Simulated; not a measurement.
Neutral livermorium, configuration [Rn] 5f14 6d10 7s2 7p4 (a chosen configuration; the ground configuration is not known). Method: Dirac Kohn-Sham, PBE, spin-unpolarised, spherical densities, point nucleus; open shells fill j = l - 1/2 first; computed with a radial shooting solver on a logarithmic mesh with Libxc functionals.

Radial electron density D(r) = 4 pi r^2 rho(r):

r (bohr)  D(r) (e/bohr)
0.001583          144.8
0.001858          160.8
0.00218           176.5
0.002579          192.1
0.003027          205.1
0.003552          215.2
0.004168          221.6
0.004931          223.5
0.005787          220.3
0.006791          212.8
0.007969          202.3
0.009427          190.7
0.01106           182.4
0.01298           180.1
0.01523           185.8
0.01788           199.2
0.02115           217.5
0.02482           232.0
0.02912           236.8
0.03418           228.8
0.04043           211.7
0.04744           198.8
0.05568           200.9
0.06534           218.9
0.07729           239.5
0.0907            239.9
0.1064            215.2
0.1249            183.7
0.1478            171.6
0.1734            183.8
0.2035            191.9
0.2388            170.2
0.2825            124.3
0.3315            90.35
0.389             81.15
0.4565            82.88
0.5357            77.16
0.6337            60.96
0.7436            44.67
0.8727            32.92
1.024             25.13
1.211             18.98
1.422             14.04
1.668             9.892
1.958             6.610
2.316             4.093
2.718             2.480
3.189             1.455
3.743            0.8269
4.427            0.4327
5.195            0.2145
6.097           0.09447
7.155           0.03555
8.464           0.01022
9.932          0.002409
11.66         0.0004237

D(r) has 5 maxima, at r = 0.00481, 0.0287, 0.0844, 0.199, 0.456 bohr, and minima at 0.0126, 0.0506, 0.145, 0.389 bohr, inside which lie 2.32, 10.44, 30.33, 63.85 electrons.

The calculation behind this needed 0.3 s on one thread (processor not recorded).
